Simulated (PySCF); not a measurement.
**BAt⁺: from constants to spectrum**

UHF-CCSD(T) constants of BAt⁺, ²Σ⁺ (doublet), unpaired electrons σ ↑ (PySCF, scalar-relativistic core potentials, basis sets B def2-SVP, At def2-SVP with ECP60; masses 11.0093 and 209.9871 u):

```
ωe   : 719.6 cm⁻¹
ωexe : 4.51 cm⁻¹
Be   : 0.3758 cm⁻¹
αe   : 0.00268 cm⁻¹
```

What force constant and bond length do these constants imply?

Reduced mass μred = 10.461 u; k = 5.8918×10⁻⁷·μred·ωe² (u, cm⁻¹, mdyn/Å) = 3.19 mdyn/Å; Re = √(16.8576/(μred·Be)) (u, cm⁻¹, Å) = 2.071 Å.

Estimate the centrifugal constant D from the Kratzer relation and find the Dunham coefficient a1.

D = 4Be³/ωe² = 4.1e-07 cm⁻¹; a1 = −1 − αeωe/(6Be²) = -3.28.

Correlated steps freeze 5 core orbitals. Spin–orbit coupling is left out, which matters for elements this heavy, above all for dissociation energies. The state was picked by a PBE0 search and need not be the measured ground state.
